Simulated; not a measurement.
One change: `C[O][W](=[O])(=[O])[O]C` becomes `C[O][Mo](=[O])(=[O])[O]C`.

PBE0-D4/def2-TZVP geometries, multiplicity 1. Each molecule was computed in one conformer, which needn't be the lowest.

Elements past krypton have def2 core potentials.

```
                             property  `C[O][W](=[O])(=[O])[O]C`
    HOMO energy (PBE/def2-TZVPP) / eV                      -6.89
    LUMO energy (PBE/def2-TZVPP) / eV                      -2.03
  LUMO energy (B3LYP/def2-TZVPP) / eV                      -1.51
  HOMO–LUMO gap (PBE/def2-TZVPP) / eV                       4.85
  HOMO energy (B3LYP/def2-TZVPP) / eV                      -8.22
LUMO energy (ωB97M-V/def2-TZVPP) / eV                       0.82
```

(1) Give the same properties after the change, and the shifts. (Best estimate.)

Answers

(1) Computed: 
```tsv
property	`C[O][Mo](=[O])(=[O])[O]C`	shift
HOMO energy (PBE/def2-TZVPP) / eV	-7.14	-0.25
LUMO energy (PBE/def2-TZVPP) / eV	-2.47	-0.44
LUMO energy (B3LYP/def2-TZVPP) / eV	-1.98	-0.47
HOMO–LUMO gap (PBE/def2-TZVPP) / eV	4.67	-0.18
HOMO energy (B3LYP/def2-TZVPP) / eV	-8.49	-0.27
LUMO energy (ωB97M-V/def2-TZVPP) / eV	0.38	-0.44
```

With PBE0 the HOMO falls by 0.25 eV and the LUMO falls by 0.48 eV, so the gap narrows by about 0.23 eV. PBE moves the HOMO by -0.25 eV and ωB97M-V by -0.21 eV.

B3LYP here is the variant with VWN-RPA as its local correlation; programs differ in this.

Positive LUMOs are unbound, so they and the gaps depend on the basis.

Wall times of runs on species here (13 atoms): PBE0-D4/def2-TZVPP single point (2 runs), 2.4 to 9.5 s each; B97M-V/def2-TZVPP single point (2 runs), 4 to 11 s each; PBE0-D4/def2-TZVP relaxation (2 runs), 32 to 33 s each; PBE0-D4/def2-TZVP vibrational analysis (2 runs), 2.2 to 2.4 min each. They ran on one NVIDIA H100 GPU, with 2 threads of AMD EPYC 7R13. The hosts and some GPUs were shared, so the times are rough. The program was a development build.
